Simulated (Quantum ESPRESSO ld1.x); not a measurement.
Species: Pu. Configuration: [Rn] 5f6 7s2 (the NIST ground configuration). Method: non-relativistic Kohn-Sham, LDA (Slater exchange, Gunnarsson-Lundqvist correlation), spin-unpolarised, spherical densities, point nucleus; relativity is left out, which matters for an element this heavy; computed with ld1.x of Quantum ESPRESSO 7.5.

Radial electron density D(r) = 4 pi r^2 rho(r):

r (bohr)   D(r) (e/bohr)
0.0007471          3.652
0.0008838          4.981
0.001037           6.665
0.001227           9.000
0.001451           12.07
0.001717           16.07
0.002031           21.20
0.002402           27.68
0.002842           35.66
0.003362           45.28
0.003945           55.92
0.004667           68.40
0.00552            81.69
0.00653            94.89
0.007725           106.8
0.009138           115.9
0.01081            121.2
0.01279            121.9
0.01501            119.2
0.01775            115.1
0.021              113.5
0.02484            118.2
0.02938            131.0
0.03476            149.7
0.04112            167.3
0.04864            175.5
0.05708            171.2
0.06752            158.8
0.07987            150.5
0.09449            155.5
0.1118             167.9
0.1322             169.7
0.1564             150.3
0.185              123.5
0.2171             113.2
0.2568             122.3
0.3038             127.5
0.3594             107.5
0.4252             72.04
0.5029             47.04
0.5949             41.03
0.7038             40.95
0.8259             35.33
0.977              25.04
1.156              16.70
1.367              12.25
1.617              9.502
1.913              6.710
2.263              3.999
2.677              2.075
3.142              1.138
3.716             0.7583
4.396             0.5943
5.2               0.4349
6.152             0.2603
7.277             0.1203
8.608            0.04136
10.18            0.01023
11.95           0.001934
14.14          0.0002286

D(r) has 5 maxima, at r = 0.0121, 0.0494, 0.124, 0.292, 0.660 bohr, and minima at 0.0205, 0.0818, 0.215, 0.595 bohr, inside which lie 1.91, 11.42, 30.97, 62.67 electrons.

The calculation behind this needed 0.81 s on one thread (processor not recorded).
